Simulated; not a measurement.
Results of a calculation; reference values are marked as such.
Ionisation ladder of seaborgium, from Sg I to Sg V. Each ion is in the ground configuration listed by NIST, and IE = E(next ion) - E(this ion). Level of theory: Dirac Kohn-Sham, LDA (Slater exchange, Perdew-Wang correlation), spin-unpolarised, spherical densities, finite nucleus; open shells fill j = l - 1/2 first; Fermi nuclear charge, rms radius 5.97 fm (estimated from 0.836 A^(1/3) + 0.57 fm) (a radial shooting solver on a logarithmic mesh with Libxc functionals).

| species | configuration | E (hartree) | IE, Delta-SCF (eV) | -e(HOMO) (eV) | HOMO | <r> HOMO (bohr) | IE, NIST (eV) | kind | error (eV) |
|---|---|---|---|---|---|---|---|---|---|
| Sg I | [Rn] 5f14 6d4 7s2 | -40726.1803 | 8.323 | 4.223 | 6d3/2 | 2.28 | 7.8 | semi-emp. | +0.523 |
| Sg II | [Rn] 5f14 6d3 7s2 | -40725.8744 | 17.962 | 12.692 | 6d3/2 | 2.09 | 17.1 | semi-emp. | +0.862 |
| Sg III | [Rn] 5f14 6d3 7s1 | -40725.2143 | 25.816 | 21.108 | 6d3/2 | 2.00 | 25.8 | semi-emp. | +0.016 |
| Sg IV | [Rn] 5f14 6d3 | -40724.2656 | 35.748 | 30.153 | 6d3/2 | 1.93 | 35.5 | semi-emp. | +0.248 |
| Sg V | [Rn] 5f14 6d2 | -40722.9519 | 47.469 | 41.482 | 6d3/2 | 1.84 | 47.2 | semi-emp. | +0.269 |

Reference values: NIST Atomic Spectra Database (exp. = measured, semi-emp. = semi-empirical, theory = theoretical value adopted there). The ionisation energy per charge of the ion left behind rises most, in proportion, at Sg II ([Rn] 5f14 6d3 7s2), from 8.323 to 8.981 eV. Against the entries that are not theoretical the mean signed error is +2.6 % and the largest +6.7 %. Spin polarisation and multiplet splitting are left out, so open shells lie too high by an amount that depends on their filling.

Beside tabulated values, note that spin-unpolarised runs miss the spin-polarisation part of the exchange energy of open shells.

Timing: 6 timed runs behind this took 0.22 to 3.5 s of wall time each (median 0.22 s), on one thread (processor not recorded).
